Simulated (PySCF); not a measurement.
Ligands exchanged one at a time, Sn OCH3-SH. All species are isolated molecules in the gas phase. One relaxed conformer stands for each flexible species; it need not be the lowest. Strings in code marks are SMILES.

Quantity: redistribution energy (mixed species minus the weighted end members), in kcal/mol.

Level 1: ωB97X-D3(BJ)/def2-TZVP // PBE0-D3(BJ)/def2-SVP (PySCF)
Level 2: BP86/6-31G* (LANL2DZ on Sn) // PBE0-D3(BJ)/def2-SVP (PySCF)
Level 3: PBE/6-31G* (LANL2DZ on Sn) // PBE0-D3(BJ)/def2-SVP (PySCF)
Level 4: frozen-core MP2/6-31G* (LANL2DZ on Sn) // PBE0-D3(BJ)/def2-SVP (PySCF)

```
species                                                   level 1  level 2  level 3  level 4
--------------------------------------------------------  -------  -------  -------  -------
1 of 4 OCH3 replaced by SH: `C[O][Sn]([O]C)([O]C)[SH]`      -0.83     0.17     0.06     0.47
2 of 4 OCH3 replaced by SH: `C[O][Sn]([SH])([SH])[O]C`      -1.87    -0.49    -0.70    -0.09
3 of 4 OCH3 replaced by SH: `[O](C)[Sn]([SH])([SH])[SH]`    -0.94     0.06    -0.10     0.46
```
